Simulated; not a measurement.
Gas-phase electronic energies from the program, PBE0-D4/def2-TZVP geometries. CCSD(T)/CBS is the MP2 limit (def2-TZVPP, def2-QZVPP) plus CCSD(T) − MP2 in def2-TZVPP, frozen cores. Functionals use def2-TZVPP. B3LYP here is the variant with VWN-RPA as its local correlation; programs differ in this. One conformer a species, not always the lowest.

`FCN[SiH2]Cl` + `CCN` → `CCN[SiH2]Cl` + `NCF`  (ligand exchange at the Si–N bond)

| level | ΔE (kJ/mol) |
| --- | --- |
| LDA (SPW92) | -18.2 |
| revPBE-D4 | -17.8 |
| B3LYP-D4 | -17.8 |
| ωB97M-V | -16.3 |
| B3LYP | -14.4 |
| HF/def2-QZVPP | -12.4 |
| MP2/CBS(def2) | -17.2 |
| CCSD/CBS(def2) | -15.1 |

Q: What does CCSD(T)/CBS give? (Estimate.)

A: Computed: -15.8 kJ/mol. The listed levels differ from it by -2.4, -2.0, -2.0, -0.5, 1.4, 3.4, -1.4, 0.7 kJ/mol.

Q: What do rigid-rotor, harmonic-oscillator terms from PBE0-D4/def2-TZVP frequencies (298.15 K, 1 bar) make of the CCSD(T)/CBS value? (Estimate.)

A: The calculation gave: ΔZPE = +1.0 kJ/mol, ΔH = -15.3 kJ/mol, ΔS = -8 J/(mol·K), ΔG = -13.0 kJ/mol. Modes under 50 cm⁻¹ make the entropy rough.

Largest T1 diagnostic among the species: 0.011.

Leaving LDA and LC-ωPBE aside and taking each functional with its dispersion term where it has one, the values, not all of them listed here, spread over 3.0 kJ/mol, from BLYP-D4 to B2PLYP. The D4 term adds −3.4 kJ/mol with B3LYP and −2.1 kJ/mol with PBE0; it sums over pairs of atoms, weighted by their polarisabilities, and B3LYP, whose exchange is more repulsive, gets the larger term.

CCSD(T)/CBS has its own doubt, a few kJ/mol and more with outer-core shells, so smaller differences from it don't rank the levels.

Wall times of runs on species here (7 to 13 atoms): revPBE-D4/def2-TZVPP single point (4 runs), 0.85 to 2.3 s each; PBE0-D4/def2-TZVPP single point (4 runs), 1.1 to 3.2 s each; wB97M-V/def2-TZVPP single point (4 runs), 4.1 to 12 s each; CCSD(T)/def2-TZVPP single point (4 runs), 13 s to 2.6 min each. They ran on 2 to 4 threads of various Arm Neoverse and Intel Xeon processors (where recorded). Some hosts were shared with other jobs. The program was a development build.
